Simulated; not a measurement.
Po11+, configuration [Xe] 4f14 5d5. Calculated with a radial shooting solver on a logarithmic mesh with Libxc functionals: non-relativistic Kohn-Sham, LDA (Slater exchange, Perdew-Wang correlation), spin-unpolarised, spherical densities, point nucleus; relativity is left out, which matters for an element this heavy.

Unscreened Slater integrals over Kohn-Sham orbitals (hartree).

integral      value
F0(5d,5d)   0.87612
F2(5d,5d)   0.47035
F4(5d,5d)   0.32191
F0(5d,5p)   0.92320
F2(5d,5p)   0.49245
G1(5d,5p)   0.62176
G3(5d,5p)   0.39412
F0(5d,5s)   0.94129
G2(5d,5s)   0.47687
F0(5d,4f)    1.1047
F2(5d,4f)   0.29888
F4(5d,4f)   0.14576
G1(5d,4f)  0.088579
G3(5d,4f)  0.091489
G5(5d,4f)  0.075859
F0(5p,5p)   0.98118
F2(5p,5p)   0.53359
F0(5p,5s)    1.0040
G1(5p,5s)   0.69951
F0(5p,4f)    1.2131
F2(5p,4f)   0.36576
G2(5p,4f)   0.11372
G4(5p,4f)   0.10385
F0(5s,5s)    1.0289
F0(5s,4f)    1.2608
G3(5s,4f)   0.12136
F0(4f,4f)    2.1792
F2(4f,4f)    1.1105
F4(4f,4f)   0.71368
F6(4f,4f)   0.51859

Derived for the open shells (J is the average intra-shell exchange parameter used in DFT+U). 5d: Racah B = F2/49 - 5 F4/441 = 0.005949 hartree, C = 35 F4/441 = 0.02555 hartree, C/B = 4.29, F4/F2 = 0.684, J = (F2 + F4)/14 = 0.05659 hartree.

The run behind this took 0.11 s on one thread (processor not recorded).
